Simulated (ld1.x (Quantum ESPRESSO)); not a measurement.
**La: excitation energies, all-electron against ultrasoft**

lanthanum (La), ultrasoft, made with ld1.x (Quantum ESPRESSO) 7.5 (PBE, scalar-relativistic). Core [Kr], reference 4d10 4f0 5s2 5p6 5d0 6s0 6p0 (charge +3). Waves: 5s (bound): rcut 2.15, rcutus 2.80 bohr; 6s (bound, empty): rcut 2.15, rcutus 2.80 bohr; 5p (bound): rcut 2.20, rcutus 2.65 bohr; 6p (bound, empty): rcut 2.20, rcutus 2.65 bohr; 4d (bound): rcut 1.00, rcutus 1.25 bohr; 5d (bound, empty): rcut 1.00, rcutus 1.25 bohr; 4f (bound, empty): rcut 1.30, rcutus 1.65 bohr; 4f channel at -1.5 Ry: rcut 1.30, rcutus 1.65 bohr. Local part: all-electron potential smoothed inside 1.15 bohr (lloc = -1). Core correction: a·sin(br)/r model core, default radius (core density twice the valence density). Augmentation charge: built from norm-conserving waves at rcut, not smoothed further.

Energies are relative to the spin-unpolarised reference configuration 4d10 4f0 5s2 5p6 5d0 6s0 6p0; without spin polarisation the order of configurations can differ from experiment. Not all tests gave a result: 1 of 7 tests not solved or not reliable. Left out of the table: 4d10 4f0 5s2 5p6 5d0 6s2 6p1 (solver errors, printed error -4.6 eV). The frozen-core shift is the all-electron ΔE with the core orbitals held at their reference shape minus the fully relaxed ΔE.

Its overlap operator is not positive definite in a basis up to 400 Ry (lowest eigenvalue s -0.29, p -0.60, d -0.15), so the file is unfit for use: the generalised eigenproblem breaks down once the basis is large enough, and its test numbers describe a broken file.

```csv
valence configuration,charge,ΔE all-electron (eV),error AE − PS (meV),frozen-core shift (meV)
4d10 4f0 5s2 5p6 5d1 6s2 6p0,0,-35.804,-3378,+0.2
4d10 4f0 5s2 5p6 5d1 6s1 6p0,+1,-29.838,-3019,+0.9
4d10 4f0 5s2 5p6 5d1 6s0 6p0,+2,-18.950,-2104,+2.0
4d10 4f0 5s2 5p6 5d2 6s1 6p0,0,-35.011,-3535,+2.8
4d9 4f0 5s2 5p6 5d1 6s2 6p0,+1,77.202,-4725,+238
4d10 4f0 5s2 5p6 5d1.5 6s1.5 6p0,0,-35.457,-3469,+1.6
```

Levels in the configuration 4d10 4f0 5s2 5p6 5d1 6s1 6p0:

```csv
level,all-electron (eV),pseudo (eV)
4d,-109.700,-111.019
5s,-44.742,-46.135
5p,-28.201,-29.521
5d,-8.509,-7.601
6s,-8.343,-7.753
```

The ghost test of this file was not conclusive.

The calculation behind this took 6 s of wall time on one thread (processor not recorded).
